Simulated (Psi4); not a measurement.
C3H9B, charge +2, singlet, geometry from GFN2-xTB of the parent state (a state made from the parent by changing its charge); MP2/3-21G (Psi4).

Input for Psi4:
```
memory 2 GB

molecule {
2 1
  B     0.00001088    0.00026539    0.00036792
  C     1.52623309   -0.14823315   -0.37068251
  H     1.83762844   -1.19171630   -0.34087316
  H     2.14173593    0.36217756    0.37015562
  H     1.79190592    0.25078287   -1.34670484
  C    -0.55014221   -0.62227830    1.34159877
  H    -1.31137926   -1.37129600    1.12412977
  H    -1.04868172    0.13436281    1.94635953
  H     0.20789011   -1.09570452    1.96090406
  C    -0.97606596    0.77066511   -0.97070561
  H    -1.99790782    0.85271732   -0.60827282
  H    -1.00999230    0.27798673   -1.94219118
  H    -0.61140315    1.77844063   -1.16661060
}

set basis 3-21g

energy('mp2')
print_variables()
```

### Question
Predict the main parts of the log of this Psi4 run.

### Answer

```
    SCF Algorithm Type (re)set to DF.

   => Loading Basis Set <=

    Name: 3-21G
    Role: ORBITAL
    Keyword: BASIS

         ---------------------------------------------------------
                                   SCF
               by Justin Turney, Rob Parrish, Andy Simmonett
                          and Daniel G. A. Smith
                              RHF Reference
         ---------------------------------------------------------

  ==> Geometry <==

    Molecular point group: c1
    Full point group: C1

    Geometry (in Angstrom), charge = 2, multiplicity = 1:

       Center              X                  Y                   Z               Mass
    ------------   -----------------  -----------------  -----------------  -----------------
         B            0.000007075130     0.000220825203     0.000306392641    11.009305360000
         C            1.526229285130    -0.148277714797    -0.370744037359    12.000000000000
         H            1.837624635130    -1.191760864797    -0.340934687359     1.007825032230
         H            2.141732125130     0.362132995203     0.370094092641     1.007825032230
         H            1.791902115130     0.250738305203    -1.346766367359     1.007825032230
         C           -0.550146014870    -0.622322864797     1.341537242641    12.000000000000
         H           -1.311383064870    -1.371340564797     1.124068242641     1.007825032230
         H           -1.048685524870     0.134318245203     1.946298002641     1.007825032230
         H            0.207886305130    -1.095749084797     1.960842532641     1.007825032230
         C           -0.976069764870     0.770620545203    -0.970767137359    12.000000000000
         H           -1.997911624870     0.852672755203    -0.608334347359     1.007825032230
         H           -1.009996104870     0.277942165203    -1.942252707359     1.007825032230
         H           -0.611406954870     1.778396065203    -1.166672127359     1.007825032230

  Running in c1 symmetry.

  Rotational constants: A =      0.24246  B =      0.24236  C =      0.12970 [cm^-1]
  Rotational constants: A =   7268.85160  B =   7265.88945  C =   3888.25747 [MHz]
  Nuclear repulsion =  112.542970815131966

  Charge       = 2
  Multiplicity = 1
  Electrons    = 30
  Nalpha       = 15
  Nbeta        = 15

  ==> Algorithm <==

  SCF Algorithm Type is DF.
  DIIS enabled.
  MOM disabled.
  Fractional occupation disabled.
  Guess Type is SAD.
  Energy threshold   = 1.00e-08
  Density threshold  = 1.00e-08
  Integral threshold = 1.00e-12

  ==> Primary Basis <==

  Basis Set: 3-21G
    Blend: 3-21G
    Number of shells: 38
    Number of basis functions: 54
    Number of Cartesian functions: 54
    Spherical Harmonics?: false
    Max angular momentum: 1

   => Loading Basis Set <=

    Name: (3-21G AUX)
    Role: JKFIT
    Keyword: DF_BASIS_SCF

  ==> Integral Setup <==

  SCF_SUBTYPE=INCORE selected. In-core MEM_DF algorithm will be used.
  Using in-core AOs.

  ==> MemDFJK: Density-Fitted J/K Matrices <==

    J tasked:                   Yes
    K tasked:                   Yes
    wK tasked:                   No
    Algorithm:                 Core
    Schwarz Cutoff:           1E-12
    Mask sparsity (%):       0.8230
    Fitting Condition:        1E-10

   => Auxiliary Basis Set <=

  Basis Set: (3-21G AUX)
    Blend: DEF2-UNIVERSAL-JKFIT
    Number of shells: 154
    Number of basis functions: 536
    Number of Cartesian functions: 536
    Spherical Harmonics?: false
    Max angular momentum: 4

  Minimum eigenvalue in the overlap matrix is 1.4685760753E-02.
  Reciprocal condition number of the overlap matrix is 3.2316311519E-03.
    Using symmetric orthogonalization.

  ==> Pre-Iterations <==

  SCF Guess: Superposition of Atomic Densities via on-the-fly atomic UHF (no occupation information).

   -------------------------
    Irrep   Nso     Nmo
   -------------------------
     A         54      54
   -------------------------
    Total      54      54
   -------------------------

  ==> Iterations <==

                           Total Energy        Delta E     RMS |[F,P]|

   @DF-RHF iter SAD:  -141.68957382917714   -1.41690e+02   0.00000e+00
   @DF-RHF iter   1:  -141.59097368658439    9.86001e-02   6.51373e-03 DIIS/ADIIS
   @DF-RHF iter   2:  -141.66364638977893   -7.26727e-02   3.09509e-03 DIIS/ADIIS
   @DF-RHF iter   3:  -141.68143751911114   -1.77911e-02   1.22508e-03 DIIS/ADIIS
   @DF-RHF iter   4:  -141.68455845516857   -3.12094e-03   2.60369e-04 DIIS/ADIIS
   @DF-RHF iter   5:  -141.68495086989748   -3.92415e-04   1.28715e-04 DIIS/ADIIS
   @DF-RHF iter   6:  -141.68511087001556   -1.60000e-04   5.87429e-05 DIIS
   @DF-RHF iter   7:  -141.68517276221405   -6.18922e-05   3.47483e-05 DIIS
   @DF-RHF iter   8:  -141.68520112586128   -2.83636e-05   3.57915e-05 DIIS
   @DF-RHF iter   9:  -141.68520281089826   -1.68504e-06   3.56885e-05 DIIS
   @DF-RHF iter  10:  -141.68526294956905   -6.01387e-05   3.63317e-05 DIIS
   @DF-RHF iter  11:  -141.68527022282646   -7.27326e-06   3.63035e-05 DIIS
   @DF-RHF iter  12:  -141.68567674577253   -4.06523e-04   5.79063e-05 DIIS
   @DF-RHF iter  13:  -141.68536543256403    3.11313e-04   4.09462e-05 DIIS
   @DF-RHF iter  14:  -141.68577866619304   -4.13234e-04   4.52804e-05 DIIS
   @DF-RHF iter  15:  -141.68578603294603   -7.36675e-06   2.64839e-04 DIIS/ADIIS
   @DF-RHF iter  16:  -141.68583344468519   -4.74117e-05   2.34770e-04 DIIS/ADIIS
   @DF-RHF iter  17:  -141.68596466355922   -1.31219e-04   1.03384e-04 DIIS/ADIIS
   @DF-RHF iter  18:  -141.68598923825354   -2.45747e-05   2.63631e-05 DIIS
   @DF-RHF iter  19:  -141.68598341260176    5.82565e-06   5.33902e-05 DIIS
   @DF-RHF iter  20:  -141.68599014488004   -6.73228e-06   2.83214e-05 DIIS
   @DF-RHF iter  21:  -141.68599326624116   -3.12136e-06   1.09370e-06 DIIS
   @DF-RHF iter  22:  -141.68599325332434    1.29168e-08   1.83550e-06 DIIS
   @DF-RHF iter  23:  -141.68599327336642   -2.00421e-08   6.46040e-07 DIIS
   @DF-RHF iter  24:  -141.68599327456511   -1.19869e-09   4.62886e-08 DIIS
   @DF-RHF iter  25:  -141.68599327459501   -2.98996e-11   1.26534e-08 DIIS
   @DF-RHF iter  26:  -141.68599327459788   -2.87059e-12   6.92933e-09 DIIS
  Energy and wave function converged.

  ==> Post-Iterations <==

    Orbital Energies [Eh]
    ---------------------

    Doubly Occupied:

[...]
    Virtual:

[...]
    Final Occupation by Irrep:
              A
    DOCC [    15 ]
    NA   [    15 ]
    NB   [    15 ]

  @DF-RHF Final Energy:  -141.68599327459788

   => Energetics <=

    Nuclear Repulsion Energy =            112.5429708151319659
    One-Electron Energy =                -397.6484058254682736
    Two-Electron Energy =                 143.4194417357384168
    Total Energy =                       -141.6859932745978767

Computation Completed

Properties will be evaluated at   0.000000,   0.000000,   0.000000 [a0]

Properties computed using the SCF density matrix

 Multipole Moments:

 ------------------------------------------------------------------------------------
     Multipole            Electronic (a.u.)      Nuclear  (a.u.)        Total (a.u.)
 ------------------------------------------------------------------------------------

 L = 1.  Multiply by 2.5417464519 to convert [e a0] to [Debye]
 Dipole X            :         -0.2834702           -0.0002300           -0.2837002
 Dipole Y            :         -0.1804024           -0.0026949           -0.1830972
 Dipole Z            :          0.4257871           -0.0037209            0.4220662
 Magnitude           :                                                    0.5405093

 ------------------------------------------------------------------------------------

  //>>>>>>>>>>>>>>>>>>>>>>>>>>>>>>>>>>>//
  //               DFMP2               //
  //<<<<<<<<<<<<<<<<<<<<<<<<<<<<<<<<<<<//

   => Loading Basis Set <=

    Name: (3-21G AUX)
    Role: RIFIT
    Keyword: DF_BASIS_MP2

	 --------------------------------------------------------
	                          DF-MP2
	      2nd-Order Density-Fitted Moller-Plesset Theory

	        Rob Parrish, Justin Turney, Andy Simmonett,
	           Ed Hohenstein, and C. David Sherrill
	 --------------------------------------------------------

   => Auxiliary Basis Set <=

  Basis Set: (3-21G AUX)
    Blend: DEF2-SVP-RI
    Number of shells: 118
    Number of basis functions: 318
    Number of Cartesian functions: 355
    Spherical Harmonics?: true
    Max angular momentum: 3

	 --------------------------------------------------------
	                 NBF =    54, NAUX =   318
	 --------------------------------------------------------
	   CLASS    FOCC     OCC    AOCC    AVIR     VIR    FVIR
	   PAIRS       0      15      15      39      39       0
	 --------------------------------------------------------

	-----------------------------------------------------------
	 ==================> DF-MP2 Energies <====================
	-----------------------------------------------------------
	 Reference Energy          =    -141.6859932745978767 [Eh]
	 Singles Energy            =      -0.0000000000000000 [Eh]
	 Same-Spin Energy          =      -0.0747673201099517 [Eh]
	 Opposite-Spin Energy      =      -0.2811661893063042 [Eh]
	 Correlation Energy        =      -0.3559335094162560 [Eh]
	 Total Energy              =    -142.0419267840141231 [Eh]
	-----------------------------------------------------------
	 ================> DF-SCS-MP2 Energies <==================
	-----------------------------------------------------------
	 SCS Same-Spin Scale       =       0.3333333333333333 [-]
	 SCS Opposite-Spin Scale   =       1.2000000000000000 [-]
	 SCS Same-Spin Energy      =      -0.0249224400366506 [Eh]
	 SCS Opposite-Spin Energy  =      -0.3373994271675650 [Eh]
	 SCS Correlation Energy    =      -0.3623218672042156 [Eh]
	 SCS Total Energy          =    -142.0483151418020782 [Eh]
	-----------------------------------------------------------

  Variable Map:
  ----------------------------------------------------------------------------
[...]
  Array Variable Map:
  ----------------------------------------------------------------------------
[...]
[...]
```
